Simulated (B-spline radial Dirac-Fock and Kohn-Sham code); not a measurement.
## X-ray form factors of uranium in several charge states

Method: relativistic Hartree-Fock (Dirac-Fock) wave functions, averaged over the configuration. Computed with a radial B-spline solver.

Configurations: U²³⁺ [Xe] 4f14 5d1; U²⁴⁺ [Xe] 4f14; U²⁵⁺ [Kr] 4d10 4f14 5s2 5p5; U²⁶⁺ [Kr] 4d10 4f14 5s2 5p4. The first column is f₀ of U²³⁺, the others are differences from it.

```tsv
s (Å⁻¹)	U²³⁺	Δ U²⁴⁺	Δ U²⁵⁺	Δ U²⁶⁺
0	69.000	-1.000	-2.000	-3.000
0.05	68.822	-0.987	-1.976	-2.965
0.1	68.293	-0.948	-1.904	-2.862
0.15	67.430	-0.885	-1.790	-2.697
0.2	66.258	-0.804	-1.639	-2.478
0.25	64.812	-0.707	-1.459	-2.217
0.3	63.131	-0.601	-1.261	-1.928
0.35	61.259	-0.492	-1.053	-1.623
0.4	59.242	-0.383	-0.844	-1.316
0.45	57.125	-0.281	-0.645	-1.019
0.5	54.949	-0.189	-0.461	-0.743
0.6	50.569	-0.044	-0.159	-0.284
0.7	46.340	+0.043	+0.039	+0.028
0.8	42.411	+0.078	+0.138	+0.194
0.9	38.845	+0.075	+0.159	+0.242
1	35.652	+0.052	+0.130	+0.210
1.1	32.803	+0.021	+0.078	+0.138
1.2	30.259	-0.006	+0.024	+0.056
1.4	25.942	-0.035	-0.051	-0.066
1.6	22.486	-0.033	-0.068	-0.103
```
